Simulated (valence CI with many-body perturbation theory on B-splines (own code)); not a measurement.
Values are calculated unless marked as measured or tabulated.
# Ladder of approximations for Bk⁶⁵⁺

Level of theory: configuration interaction combined with many-body perturbation theory (CI+MBPT): four valence electrons over a frozen Dirac-Fock core [Ar] 3d10, radial functions for each j: 11 s, 11 p, 9 d, 7 f, 5 g, 2 h, 1 i, with the one-electron correlation potential Σ1, the two-electron term Σ2, the three-electron term Σ3, Breit, model QED; selected CI, second order for the rest (own B-spline code, finite nucleus).

No measured spectrum was set against this ion. As an estimate, large intervals hold to a few tenths of a per cent, small ones and those within an open d or f shell to about a per cent.

Each rung adds one term. CI alone is the Dirac-Coulomb CI over the frozen core; QED comes last and gives the full result, which names the levels. Energies are above (4s^2 4p1/2^2) J=0 on the same rung, in Ry.

Levels are named by their leading jj configuration (3d3/2^4 stands for four electrons in 3d with j = 3/2), which in mixed levels can hold well under half, so a name can repeat and another be missing. Letters in brackets count levels of one name in rising energy.

```
                     Level  CI alone    + Σ1    + Σ2    + Σ3  + Breit    Full
    (4s^2 4p1/2 4p3/2) J=1    30.435  30.477  30.508  30.510   30.176  30.188
    (4s^2 4p1/2 4p3/2) J=2    30.899  30.941  30.966  30.967   30.623  30.636
    (4s 4p1/2^2 4p3/2) J=2    42.446  42.472  42.502  42.506   42.400  42.146
    (4s 4p1/2^2 4p3/2) J=1    44.033  44.059  44.039  44.041   43.931  43.685
    (4s^2 4p1/2 4d3/2) J=2    47.988  48.001  48.014  48.018   47.638  47.579
    (4s^2 4p1/2 4d3/2) J=1    50.175  50.189  50.108  50.107   49.749  49.680
    (4s^2 4p1/2 4d5/2) J=2    55.303  55.332  55.293  55.294   54.823  54.775
    (4s^2 4p1/2 4d5/2) J=3    55.429  55.459  55.431  55.432   54.943  54.898
    (4s 4p1/2^2 4d3/2) J=1    60.117  60.114  60.121  60.126   59.999  59.672
    (4s 4p1/2^2 4d3/2) J=2    60.571  60.569  60.572  60.576   60.438  60.112
        (4s^2 4p3/2^2) J=2    61.688  61.771  61.824  61.826   61.160  61.183
        (4s^2 4p3/2^2) J=0    62.676  62.760  62.802  62.802   62.147  62.171
    (4s 4p1/2^2 4d5/2) J=3    67.148  67.162  67.134  67.138   66.887  66.577
    (4s 4p1/2^2 4d5/2) J=2    68.033  68.046  68.003  68.004   67.767  67.454
(4s 4p1/2 4p3/2^2) J=2 [a]    72.327  72.395  72.471  72.476   72.043  71.802
    (4s 4p1/2 4p3/2^2) J=3    73.374  73.442  73.497  73.501   73.046  72.806
    (4s^2 4p1/2 4f5/2) J=3    73.999  74.022  73.992  73.987   73.444  73.383
    (4s 4p1/2 4p3/2^2) J=0    73.944  74.011  74.067  74.070   73.640  73.405
    (4s^2 4p1/2 4f5/2) J=2    74.688  74.711  74.676  74.667   74.141  74.079
```

Task: How does the ionisation energy move along the ladder, and which term matters most?

Result: CI alone 4952.0, + Σ1 4954.3, + Σ2 4955.0, + Σ3 4954.8, + Breit 4945.8, + QED 4945.3 eV. The largest step is Breit, -9.0 eV. NIST lists 4940 ± 30 eV (theoretical).

Cost: the calculation behind this took 2.9 min of wall time on one thread of Arm Neoverse V2. The host was shared, so the time is rough.
